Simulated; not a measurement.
C₅H₃NNbO₅, that is [Nb(NH3)(CO)5]- with one electron fewer. Total charge 0; doublet. Geometry r2SCAN-D4/def2-SVP, that of the charge -1 singlet.

```xyz
15

Nb   -0.268   -0.022   -0.109
N     1.981    0.150    0.800
H     2.067    0.982    1.382
H     2.683    0.216    0.065
H     2.215   -0.655    1.378
C    -2.167   -0.148   -0.857
O    -3.258   -0.219   -1.285
C    -0.349   -2.105    0.233
O    -0.461   -3.260    0.390
C    -0.326    2.048   -0.530
O    -0.427    3.184   -0.795
C     0.424   -0.393   -2.070
O     0.729   -0.605   -3.180
C    -1.141    0.323    1.783
O    -1.703    0.505    2.795
```

In the def2 sets Nb takes a core potential; there is no spin–orbit coupling. At PBE-D4/def2-SVP the gap within one spin of the charge 0 doublet nearly closes, so an electron or hole may be smeared out by delocalisation error.

**Question.** Estimate the α-spin orbital energies around the gap (eV) with PBE-D4/def2-SVP, r2SCAN-D4/def2-SVP, PBE0-D4/def2-SVP.

**Answer.** 
```tsv
orbital	PBE-D4/def2-SVP	r2SCAN-D4/def2-SVP	PBE0-D4/def2-SVP
HOMO−5	-9.21	-9.83	-11.08
HOMO−4	-9.16	-9.78	-11.03
HOMO−3	-8.87	-9.36	-10.52
HOMO−2	-5.28	-5.56	-6.21
HOMO−1	-5.28	-5.54	-6.15
HOMO	-4.96	-5.20	-5.82
LUMO	-2.80	-2.80	-2.14
LUMO+1	-2.07	-2.06	-1.30
LUMO+2	-2.05	-2.04	-1.28
LUMO+3	-1.87	-1.86	-1.04
LUMO+4	-1.11	-1.01	-0.09
LUMO+5	-0.94	-0.81	0.08
β HOMO	-4.79	-4.98	-5.57
β LUMO	-4.67	-4.65	-3.77
```

Wall time of the runs with 15 atoms in the input: PBE-D4/def2-SVP single point, 9.5 s; PBE0-D4/def2-SVP single point, 19 s; r2SCAN-D4/def2-SVP single point, 40 s. They ran on 4 threads of Arm Neoverse V1. Launch command: `dft run in.yaml --threads 4 --pin off --events-out ev --progress --plain --max-ram 6963MiB`. Each time covers all that its run computed. The hosts were shared, and the program was a development build.
